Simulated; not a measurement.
Correlation energies from several functionals, in hartree. Species: Ra+ [Rn] 7s1; Mc [Rn] 5f14 6d10 7s2 7p3; Th4+ [Rn]. Calculated with a radial shooting solver on a logarithmic mesh with Libxc functionals: non-relativistic Kohn-Sham, exchange-only LDA, spin-polarised, spherical densities, point nucleus. Every spin shell is full or empty, so the densities are truly spherical. Functionals are evaluated on that one density, not self-consistently.

| functional | Ra+ | Mc | Th4+ |
|---|---|---|---|
| PW92 | -9.1453 | -12.514 | -9.2435 |
| PZ | -9.1561 | -12.531 | -9.2551 |
| Wigner | -4.6783 | -6.1763 | -4.6798 |
| Chachiyo | -9.0489 | -12.392 | -9.1485 |
| PBEsol | -6.0424 | -8.4569 | -6.0955 |
| LYP | -4.7314 | -6.3888 | -4.7582 |
| PW91 | -5.7939 | -8.1322 | -5.8515 |
| AM05 | -8.6296 | -11.881 | -8.7280 |
| OP (B88) | -4.6414 | -6.3040 | -4.6806 |
| SCAN | -5.4391 | -7.6689 | -5.4777 |
| r2SCAN | -5.4596 | -7.6707 | -5.4991 |
| B95 | -6.7343 | -9.5371 | -6.8350 |

Time and hardware: 3 timed runs behind this took 0.36 to 0.46 s of wall time each, on one thread (processor not recorded).
